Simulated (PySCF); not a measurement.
# Computed properties of GeH2FBr, SMILES [F][GeH2][Br]

GeH2FBr, SMILES [Br][GeH2][F]. Geometry: TPSSh-D3(BJ)/def2-SVP. The values are those of a single conformer. All values are computed for the isolated molecule unless a solvent is named; none is compared with measurement here.

**Structure.** The optimised structure has Cs symmetry. All 9 harmonic modes at TPSSh-D3(BJ)/def2-SVP (PySCF) are real, so it is a minimum. With heavy atoms numbered as in [GeH2:1]([F:2])[Br:3], the shortest bond between them is Ge1–F2 at 1.741 Å and the longest Ge1–Br3 at 2.298 Å.

**Vibrations.** The strongest infrared lines (harmonic, unscaled, degenerate partners summed) lie at 801 cm⁻¹ (157 km/mol, H 96 %), 2210 cm⁻¹ (108 km/mol, H 98 %), 717 cm⁻¹ (82 km/mol, F 78 %, Ge 22 %). The softest mode is at 168 cm⁻¹ and the zero-point energy is 12.1 kcal/mol.

**Electronic structure.** CAM-B3LYP/def2-TZVPD (PySCF) places the frontier levels at -10.02 and -0.08 eV, a gap of 9.94 eV, and gives a dipole moment of 2.28 D and a mean polarisability of 52.3 bohr³.

**Excitations.** TDA-PBE0/def2-SVPD (PySCF) has S1 at 6.30 eV (197 nm, f = 0.021, weak); the most intense of the 10 singlets computed lies at 8.54 eV (f = 0.18). T1 (TDA) is at 5.74 eV, 0.56 eV under S1. No vertical singlet excitation falls in the visible range (under 3.1 eV).

**NMR.** GIAO shifts at B3LYP/pcSseg-2 (PySCF) (non-relativistic, atoms alike by connectivity averaged): ¹H at 6.7 ppm against TMS; ¹⁹F at -198.5 ppm against CFCl3. Both H and F are bonded to Ge, not to Br.
